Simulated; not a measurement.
A set of 12 reactions (ligand exchange), with CCSD(T)/CBS values in kJ/mol:

| reaction | ΔE |
| --- | --- |
| `C[CH2][AlH][AlH2]` + `BBO` → `BB[O][AlH2]` + `C[CH2][AlH2]` | -136.4 |
| `[CH3][AlH][SiH2]S` + `BO` → `BO[SiH2]S` + `[CH3][AlH2]` | -84.2 |
| `C=CS[Si](Cl)(Cl)Cl` + `CC(C)N` → `CC(C)N[Si](Cl)(Cl)Cl` + `C=CS` | -21.5 |
| `COCBF` + `C#C[SeH]` → `C#C[Se]BF` + `COC` | -76.0 |
| `C[SiH](C)[SnH3]` + `N=C=O` → `O=C=[N][SnH3]` + `C[SiH2]C` | -21.4 |
| `N[SiH2]S[SiH](N)F` + `N[SiH](O)F` → `N[SiH2]O[SiH](N)F` + `N[SiH](F)S` | -52.1 |
| `OB(O)[Se]C(F)(F)F` + `FC(F)(F)S` → `OB(O)SC(F)(F)F` + `FC(F)(F)[SeH]` | -0.1 |
| `C=C(C)BC` + `NC[SiH3]` → `CBNC[SiH3]` + `C=CC` | -126.9 |
| `CBS[SiH3]` + `[SiH3]C#CS` → `[SiH3]C#CS[SiH3]` + `CBS` | -10.1 |
| `OBCCCl` + `C=CS` → `C=CSBO` + `CCCl` | -65.9 |
| `N#C[SiH2]Cl` + `B[SeH]` → `B[Se][SiH2]Cl` + `C#N` | -26.5 |
| `C[SiH2][SiH](F)[SiH3]` + `NC(O)O` → `NC(O)O[SiH3]` + `C[SiH2][SiH2]F` | -82.8 |

Program: an electronic-structure code. Geometries: PBE0-D4/def2-TZVP. ΔE: electronic, gas phase. CBS: MP2 limit from def2 TZ/QZ plus the TZ coupled-cluster correction, frozen cores. This one scheme is used for every species. DFT in def2-TZVPP. B3LYP here is the variant with VWN-RPA as its local correlation; programs differ in this. Elements past krypton have def2 core potentials. For Se, Sn outer-core shells are correlated without core-valence functions, which leaves a few kJ/mol of doubt a bond. Scalar relativity is left out up to krypton. Each species was taken in one conformer, which may not be the lowest.

Task: Give the mean, mean absolute and largest difference (level minus CCSD(T)/CBS, kJ/mol) for: PBE-D4, r2SCAN-D4, ωB97X-V, ωB97M-V, B2PLYP, PBE, B3LYP, MP2/def2-TZVPP, SCS-MP2/def2-TZVPP, CCSD/def2-TZVPP, MP2/def2-QZVPP, HF/CBS(def2), MP2/CBS(def2), CCSD/CBS(def2). (An estimate is asked.)

Result: The calculation gave: 
```tsv
level	mean	mean absolute	largest
PBE-D4	8.7	10.7	25.8
r2SCAN-D4	1.3	3.3	6.5
ωB97X-V	0.3	2.3	6.5
ωB97M-V	-0.9	3.5	-9.7
B2PLYP	-2.8	4.3	-8.9
PBE	8.4	10.2	25.4
B3LYP	-1.5	4.1	11.9
MP2/def2-TZVPP	-2.9	4.1	-9.7
SCS-MP2/def2-TZVPP	-4.3	5.5	-13.5
CCSD/def2-TZVPP	-1.1	3.7	-7.4
MP2/def2-QZVPP	-3.2	4.4	-12.1
HF/CBS(def2)	-10.6	15.2	-33.8
MP2/CBS(def2)	-2.9	4.8	-12.4
CCSD/CBS(def2)	-1.1	2.2	-4.6
```

The largest T1 diagnostic in the set is 0.018, for `N=C=O` (customary mark 0.02).

CCSD(T)/CBS is a level of theory with its own doubt, and the functionals carry their triple-zeta basis error, so these figures describe this set and don't rank the functionals.

Wall-clock times of runs on species here (3 to 16 atoms): PBE-D4/def2-TZVPP single point (47 runs), 0.35 to 7 s each on 2 to 4 threads, plus one NVIDIA H100 GPU for 8 of the runs; B97M-V/def2-TZVPP single point (31 runs), 0.85 to 17 s each on 2 to 4 threads, plus one NVIDIA H100 GPU for one of the runs; PBE0-D4/def2-TZVP relaxation (47 runs), 1.3 s to 1.9 min each on 2 to 4 threads, plus one NVIDIA H100 GPU for 8 of the runs; PBE0-D4/def2-TZVP vibrational analysis (31 runs), 3.6 s to 4.2 min each on 2 to 4 threads, plus one NVIDIA H100 GPU for one of the runs. They ran on various AMD EPYC, Arm Neoverse and Intel Xeon processors (where recorded). Some hosts and some GPUs were shared, and the program was a development build.
